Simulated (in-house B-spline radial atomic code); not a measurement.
Ionisation energies along the 49-electron series, configuration [Kr] 4d10 4f3, as differences of self-consistent energies. Dirac energy differences include first-order Breit, QED and recoil terms. NIST's values go from ground level to ground level; the uncertainty of those that are theory runs from under 0.1 % in few-electron ions to several per cent in heavy many-electron ones. Computed with a B-spline radial code for spherical atoms: Dirac-Hartree-Fock, average of the configuration, finite nuclei.

For ions that NIST doesn't list, the configuration is carried over from the isoelectronic series.

```
  ion  configuration after  ionisation energy (eV)  IE/(q+1)² (eV)  Breit and QED recoil part (eV)  tabulated value (eV)    tabulated kind  computed minus tabulated (eV)
Pu45+        [Kr] 4d10 4f2                  2230.4          1.0541                        -0.30722                  2230  tabulated theory                              0
Am46+        [Kr] 4d10 4f2                       ?               ?                               ?                     ?  tabulated theory                              ?
Cm47+        [Kr] 4d10 4f2                       ?               ?                               ?                     ?  tabulated theory                              ?
Bk48+        [Kr] 4d10 4f2                  2507.6          1.0444                        -0.42621                  2490  tabulated theory                             18
Cf49+        [Kr] 4d10 4f2                  2603.5          1.0414                        -0.46987                  2580  tabulated theory                             23
Es50+        [Kr] 4d10 4f2                  2701.0          1.0384                        -0.51558                  2680  tabulated theory                             21
Fm51+        [Kr] 4d10 4f2                  2800.2          1.0356                        -0.56339                  2760  tabulated theory                             40
Md52+        [Kr] 4d10 4f2                  2901.2          1.0328                        -0.61333                  2860  tabulated theory                             41
No53+        [Kr] 4d10 4f2                  3003.8          1.0301                        -0.66545                  2950  tabulated theory                             54
Lr54+        [Kr] 4d10 4f2                  3108.2          1.0275                        -0.71982                  3060  tabulated theory                             48
Rf55+        [Kr] 4d10 4f2                  3214.2          1.0249                        -0.77643                     -                 -                              -
Db56+        [Kr] 4d10 4f2                  3322.0          1.0225                        -0.83535                     -                 -                              -
Sg57+        [Kr] 4d10 4f2                  3431.4            1.02                        -0.89664                     -                 -                              -
Bh58+        [Kr] 4d10 4f2                  3542.6          1.0177                        -0.96032                     -                 -                              -
Hs59+        [Kr] 4d10 4f2                  3655.5          1.0154                         -1.0264                     -                 -                              -
Mt60+        [Kr] 4d10 4f2                  3770.1          1.0132                         -1.0951                     -                 -                              -
Ds61+        [Kr] 4d10 4f2                  3886.3           1.011                         -1.1663                     -                 -                              -
Rg62+        [Kr] 4d10 4f2                  4004.3          1.0089                         -1.2402                     -                 -                              -
Cn63+        [Kr] 4d10 4f2                  4124.0          1.0068                         -1.3168                     -                 -                              -
Fl65+        [Kr] 4d10 4f2                       ?               ?                               ?                     -                 -                              -
Mc66+        [Kr] 4d10 4f2                  4493.2          1.0009                         -1.5642                     -                 -                              -
Lv67+        [Kr] 4d10 4f2                  4619.7         0.99907                         -1.6529                     -                 -                              -
Ts68+        [Kr] 4d10 4f2                  4747.9         0.99725                         -1.7447                     -                 -                              -
Og69+        [Kr] 4d10 4f2                  4877.8         0.99547                           -1.84                     -                 -                              -
```

Question: Fill in the row of Am46+.

Answer: ionisation energy (eV): 2321.1; IE/(q+1)² (eV): 1.0508; Breit and QED recoil part (eV): -0.34496; tabulated value (eV): 2320; computed minus tabulated (eV): 1.

Question: Fill in the row of Cm47+.

Answer: ionisation energy (eV): 2413.5; IE/(q+1)² (eV): 1.0475; Breit and QED recoil part (eV): -0.38457; tabulated value (eV): 2410; computed minus tabulated (eV): 4.

Question: Fill in the row of Fl65+.

Answer: ionisation energy (eV): 4368.4; IE/(q+1)² (eV): 1.0029; Breit and QED recoil part (eV): -1.4788.

Where a p, d or f electron is removed, the computed value is a mean over both j, so part of the spin-orbit splitting enters the gap to the tabulated one, beside averaging over terms, missing correlation and the tabulated value's own uncertainty.

Timing: 48 timed runs behind this took 0.51 to 2.5 s of wall time each (median 0.79 s), on one thread (processor not recorded).
